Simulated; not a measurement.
A set of 12 reactions (ligand exchange), with CCSD(T)/CBS values in kJ/mol:

| reaction | ΔE |
| --- | --- |
| `OC#CC[SiH3]` + `CN[SiH](O)O` → `CN([SiH3])[SiH](O)O` + `CC#CO` | -54.0 |
| `C[B](C)[AlH2]` + `C[SeH]` → `C[Se][AlH2]` + `CBC` | -165.4 |
| `O=[C](O)[GaH2]` + `NBO` → `OB[NH][GaH2]` + `O=CO` | -49.8 |
| `[SH][In]([Cl])[Cl]` + H–F → `[F][In]([Cl])[Cl]` + H₂S | 49.0 |
| `[NH2][AlH][SiH3]` + `NB(N)O` → `NB(N)O[SiH3]` + `[NH2][AlH2]` | -87.5 |
| `C[O][Ti]([OH])([F])[F]` + `O=C/C=C\O` → `[OH][Ti-]1([F])([F])[O]C=CC=[O+]1` + CH₃OH | -28.8 |
| `F[Si](Cl)(Cl)[GeH3]` + CH₃SH → `CS[Si](F)(Cl)Cl` + GeH₄ | -50.6 |
| `[OH][Al]([F])[CH2]Cl` + NH₃ → `[NH2][Al]([OH])[F]` + `CCl` | -87.8 |
| `CNB(F)[SiH2]Cl` + `C[NH][GeH2][Cl]` → `C[N]([SiH2]Cl)[GeH2][Cl]` + `CNBF` | -83.3 |
| `[CH3][Ga]([Cl])[Cl]` + CH₃OH → `C[O][Ga]([Cl])[Cl]` + CH₄ | -49.1 |
| `[SiH3]B1CO1` + `O[Si]O` → `O[Si]O[SiH3]` + `B1CO1` | -102.5 |
| `NB[SiH2]Cl` + `FCS` → `FCS[SiH2]Cl` + `BN` | -74.7 |

Program: an electronic-structure code. Geometries: PBE0-D4/def2-TZVP. ΔE: electronic, gas phase. CCSD(T)/CBS is the MP2 limit (def2-TZVPP, def2-QZVPP) plus CCSD(T) − MP2 in def2-TZVPP, frozen cores. This one scheme is used for every species. Functionals use def2-TZVPP. B3LYP here is the variant with VWN-RPA as its local correlation; programs differ in this. Elements past krypton have def2 core potentials. For Ga, Ge, In, Se, Ti outer-core shells are correlated without core-valence functions, which leaves a few kJ/mol of doubt a bond. Scalar relativity is left out up to krypton. One conformer a species, not always the lowest. Close contacts that the SMILES don't draw, and that count in the energies: Ga···O 2.21 Å in `OB[NH][GaH2]`; Cl···Al 2.59 Å in `[OH][Al]([F])[CH2]Cl`.

(1) Give the mean, mean absolute and largest difference (level minus CCSD(T)/CBS, kJ/mol) for: r2SCAN-D4, PBE0-D4, ωB97X-V, B2PLYP, r2SCAN, PBE0, B3LYP, HF/def2-TZVPP, MP2/def2-TZVPP, SCS-MP2/def2-TZVPP, CCSD(T)/def2-TZVPP, SCS-MP2/def2-QZVPP, MP2/CBS(def2), CCSD/CBS(def2). (Estimate.)

The largest T1 diagnostic in the set is 0.023, for `[OH][Ti-]1([F])([F])[O]C=CC=[O+]1` (customary mark 0.02).

CCSD(T)/CBS is a level of theory with its own doubt, and the functionals carry their triple-zeta basis error, so these figures describe this set and don't rank the functionals.

Results:

(1) The calculation gave: 
```tsv
level	mean	mean absolute	largest
r2SCAN-D4	1.7	4.3	8.3
PBE0-D4	7.7	7.7	17.2
ωB97X-V	1.3	3.9	-12.0
B2PLYP	0.1	4.7	15.7
r2SCAN	2.3	4.7	9.5
PBE0	9.4	9.5	19.2
B3LYP	4.4	7.6	19.3
HF/def2-TZVPP	-8.9	9.4	-23.7
MP2/def2-TZVPP	-3.4	7.4	15.9
SCS-MP2/def2-TZVPP	-4.2	6.4	13.3
CCSD(T)/def2-TZVPP	0.1	2.4	-6.5
SCS-MP2/def2-QZVPP	-4.6	6.4	-13.1
MP2/CBS(def2)	-3.5	6.8	11.3
CCSD/CBS(def2)	-0.7	1.7	-3.9
```

Wall-clock times of runs on species here (2 to 15 atoms): PBE0-D4/def2-TZVPP single point (47 runs), 0.15 to 8 s each on 2 to 4 threads, plus one NVIDIA H100 GPU for 5 of the runs; wB97X-V/def2-TZVPP single point (47 runs), 0.4 to 13 s each on 2 to 4 threads, plus one NVIDIA H100 GPU for 5 of the runs; PBE0-D4/def2-TZVP relaxation (47 runs), 0.6 s to 2 min each on 2 to 4 threads, plus one NVIDIA H100 GPU for 5 of the runs; PBE0-D4/def2-TZVP vibrational analysis (41 runs), 1.2 s to 3.7 min each on 2 to 4 threads, plus one NVIDIA H100 GPU for one of the runs. They ran on various AMD EPYC, Arm Neoverse and Intel Xeon processors (where recorded). Some hosts and some GPUs were shared, and the program was a development build.
